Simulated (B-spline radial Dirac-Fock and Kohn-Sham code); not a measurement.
How core holes in Md⁺ decay

System: the Md⁺ ion, configuration [Rn] 5f13 6d1 (not the ground configuration).

Input of the calculation (task.json; shells as n, l, electrons):

```json
{"items": [{
  "Z": 101,
  "q": 1,
  "cfg": [[1, 0, 2], [2, 0, 2], [2, 1, 6], [3, 0, 2], [3, 1, 6], [3, 2, 10], [4, 0, 2], [4, 1, 6], [4, 2, 10], [4, 3, 14], [5, 0, 2], [5, 1, 6], [5, 2, 10], [5, 3, 13], [6, 0, 2], [6, 1, 6], [6, 2, 1]],
  "A": 258,
  "rrms": 5.8921,
  "do": ["binding", "quiet", "decay"],
  "holes": ["K", "L1", "L2", "L3", "M1", "M2", "M3", "M4", "M5", "N1", "N2", "N3", "N4", "N5", "N6", "N7"]
}]}
```

Launch: `python xray_run.py task.json out`

Level of theory: a relativistic independent-particle model: LDA orbitals of the hole state, radiative multipoles to third order, Auger rates from the Coulomb interaction with a continuum orbital, Dirac-Fock energies; a B-spline atomic structure program.

Partial widths are in eV. Coster-Kronig decay leaves a hole in the same principal shell; its rates are the weakest part of the model, often 1.5 to 2.5 times too large and more for N holes. Holes without an open Auger channel, or with an unreliable SCF state, are not listed.

```tsv
hole	radiative	Auger	Coster-Kronig	total	fluorescence yield	lifetime (fs)
K (1s)	132	2.47	0	134	0.982	0.00491
L1 (2s)	4.00	2.38	11.3	17.7	0.226	0.0373
L2 (2p1/2)	6.75	3.16	2.64	12.6	0.538	0.0524
L3 (2p3/2)	5.53	5.10	0	10.6	0.520	0.0619
M1 (3s)	0.209	1.88	18.5	20.6	0.0102	0.0320
M2 (3p1/2)	0.217	1.97	14.7	16.9	?	?
M3 (3p3/2)	0.245	2.99	9.12	12.4	0.0199	0.0533
M4 (3d3/2)	0.342	4.16	0.492	4.99	0.0686	0.132
M5 (3d5/2)	0.312	4.50	0	4.81	0.0648	0.137
N1 (4s)	0.0147	0.627	15.4	16.1	0.000914	0.0410
N2 (4p1/2)	0.0173	0.672	11.9	12.6	0.00138	0.0523
N3 (4p3/2)	0.0115	0.780	8.70	9.49	0.00121	0.0694
N4 (4d3/2)	0.00824	0.934	5.40	6.34	0.00130	0.104
N5 (4d5/2)	0.00639	1.07	5.83	6.90	0.000926	0.0954
```

Problem. What are the fluorescence yield and the lifetime of the M2 (3p1/2) hole?

Solution. The yield is the radiative width over the total, 0.0129, and the lifetime is ħ/Γ = 0.0390 fs.
